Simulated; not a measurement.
Reactions of `C[SiH2]OB(N)F`.

Isolated molecules relaxed with PBE0-D4/def2-TZVP; ΔE leaves out vibrations. CCSD(T)/CBS is the MP2 limit (def2-TZVPP, def2-QZVPP) plus CCSD(T) − MP2 in def2-TZVPP, frozen cores. This one scheme is used for every species. Functionals use def2-TZVPP. B3LYP here is the variant with VWN-RPA as its local correlation; programs differ in this. For Ge outer-core shells are correlated without core-valence functions, which leaves a few kJ/mol of doubt a bond. Scalar relativity is left out up to krypton. Each species was taken in one conformer, which may not be the lowest.

```tsv
reaction	HF/CBS(def2) (kJ/mol)	r2SCAN-D4 (kJ/mol)	MP2/CBS(def2) (kJ/mol)	B3LYP-D4 (kJ/mol)
`C[SiH2]OB(N)F` + `[OH][GeH3]` → `NB(F)[O][GeH3]` + `C[SiH2]O`	0	-2	-3	-1
`C[SiH2]OB(N)F` + `[CH3][GeH2][SH]` → `NB(F)S` + `C[SiH2][O][GeH2][CH3]`	85	74	72	75
`C[SiH2]OB(N)F` + `C[SiH2]B[SiH3]` → `C[SiH2]B(N)F` + `C[SiH2]OB[SiH3]`	11	-1	-4	-7
`C[SiH2]OB(N)F` + `C=C[SiH3]` → `NB(F)/C=C/[SiH3]` + `C[SiH2]O`	130	108	107	111
```

**Question.** Give the CCSD(T)/CBS values in the same order. (Estimate.)

**Answer.** Computed: -2, 73, -3, 109 kJ/mol.

Largest T1 diagnostic: 0.013, for `C[SiH2]OB[SiH3]`.

Wall times of runs on species here: PBE0-D4/def2-TZVP vibrational analysis (7 runs), 11 s to 3.2 min each. They ran on 2 to 4 threads of various AMD EPYC, Arm Neoverse and Intel Xeon processors (where recorded). Some shared hosts; development build.
